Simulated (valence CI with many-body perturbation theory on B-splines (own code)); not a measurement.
Lr39+: electric-dipole lines

Method: configuration interaction combined with many-body perturbation theory (CI+MBPT): four valence electrons over a frozen Dirac-Fock core [Kr] 4d10 4f14, a basis of 11 s, 11 p, 9 d, 7 f, 5 g, 2 h, 1 i functions for each j, with the one-electron correlation potential Σ1, the two-electron term Σ2, the three-electron term Σ3, Breit, model QED; selected CI, second order for the rest (own B-spline code, finite nucleus).

No measured spectrum was set against this ion. As an estimate, large intervals hold to a few tenths of a per cent, small ones and those within an open d or f shell to about a per cent. The list stops below the first excitations out of the core.

Lines 1 to 5 of 5 in falling wavelength, among levels below 2299100 cm⁻¹, chosen from the strongest by gf and those to the six lowest levels. Wavelengths and rates use the calculated energies. Electric multipoles are in the length gauge, E1 and E2 with the static RPA response of the core. Weak lines are less certain than strong ones. Lines between different terms over intervals too small for the method are left out, as are lines whose strength nearly cancels.

Levels are named by their leading jj configuration (3d3/2^4 stands for four electrons in 3d with j = 3/2), which in mixed levels can hold well under half, so a name can repeat and another be missing.

```json
{"λ vac (nm)": "14.13", "Upper": "(5s 5p1/2^2 5p3/2) J=2", "Lower": "(5s^2 5p1/2 5p3/2) J=2", "A (s⁻¹)": "1.63e+10", "S (a.u.)": "1.14e-01"}
{"λ vac (nm)": "13.64", "Upper": "(5s 5p1/2^2 5p3/2) J=2", "Lower": "(5s^2 5p1/2 5p3/2) J=1", "A (s⁻¹)": "1.79e+10", "S (a.u.)": "1.12e-01"}
{"λ vac (nm)": "12.63", "Upper": "(5s 5p1/2^2 5p3/2) J=1", "Lower": "(5s^2 5p1/2 5p3/2) J=2", "A (s⁻¹)": "4.93e+10", "S (a.u.)": "1.47e-01"}
{"λ vac (nm)": "12.24", "Upper": "(5s 5p1/2^2 5p3/2) J=1", "Lower": "(5s^2 5p1/2 5p3/2) J=1", "A (s⁻¹)": "1.34e+10", "S (a.u.)": "3.64e-02"}
{"λ vac (nm)": "4.964", "Upper": "(5s 5p1/2^2 5p3/2) J=1", "Lower": "(5s^2 5p1/2^2) J=0", "A (s⁻¹)": "1.05e+12", "S (a.u.)": "1.89e-01"}
```

The calculation behind this took 3 min of wall time on one thread of Intel Xeon Platinum 8488C (Sapphire Rapids). The host was shared with other jobs, which can slow a run.
